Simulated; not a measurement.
## One elementary step

Start structure (SnNH₇, singlet), relaxed at PBE0-D4/def2-TZVP:

Sn1  (-1.000, -1.078, -0.201)
H2  (0.536, -1.802, -0.333)
H3  (-2.161, -2.329, -0.435)
H4  (-1.274, -0.438, 1.353)
H5  (-1.270, 0.076, -1.424)
H6  (1.756, 0.960, 0.962)
N7  (1.104, 1.190, 0.222)
H8  (0.662, 2.066, 0.473)
H9  (1.646, 1.356, -0.617)
(Å)

The step: SnH₄ + NH₃ → SnNH₅ ([NH2][SnH3]) + H₂; bonds formed: Sn1–N7, H2–H6; bonds broken: Sn1–H2, H6–N7. Program: an electronic-structure code. Basis: def2-TZVPP and def2-QZVPP. Cores are frozen in the correlated methods. Filled d shells of the heavier atoms are correlated. Core potentials replace the inner electrons of the atoms past krypton. The def2 sets are not built for correlating such inner shells, so the correlated values are less sure here. Extrapolation: Hartree–Fock as exp(−7.88 √X), correlation as X^−2.97. Energies below are by CCSD(T) at an estimated basis limit (MP2 extrapolated from triple and quadruple zeta, plus CCSD(T) − MP2 in triple zeta).

Problem. What are the electronic barrier and the energy of the step, from the start structure to the end structure? (An estimate is asked for; the value comes from the calculation.)

Solution. Computed: Barrier 193.0 kJ/mol; step energy 37.4 kJ/mol (uphill); reverse barrier, their difference, 155.6 kJ/mol. Barrier and step energy count from the start structure, the reverse barrier from the end structure.

The saddle point: One imaginary mode of 1461i cm⁻¹.
```json
{"pair": "Sn1–N7", "start (Å)": "3.12", "saddle (Å)": "2.18", "end (Å)": "2.03"}
{"pair": "H2–H6", "start (Å)": "3.29", "saddle (Å)": "1.10", "end (Å)": "0.75"}
{"pair": "Sn1–H2", "start (Å)": "1.70", "saddle (Å)": "2.22", "end (Å)": "4.45"}
{"pair": "H6–N7", "start (Å)": "1.01", "saddle (Å)": "1.24", "end (Å)": "2.62"}
```

Zero-point energy (harmonic, PBE0-D4): ZPE is 164.9 kJ/mol at the start and 153.2 kJ/mol at the saddle, so the barrier goes from 193.0 to 181.4 kJ/mol.

No T1 diagnostic of these runs exceeds 0.014.

Labels in which every atom is bracketed show which atoms are joined, not bond orders.

For scale, one of the runs: CCSD(T)/def2-TZVPP, 179 basis functions, launched by `dft run in.yaml --threads 2 --pin off --events-out ev --progress --plain --max-ram 4352MiB`. The run took 24 s on 2 CPU threads (shared host), with 1.9 GiB of host memory at its peak.
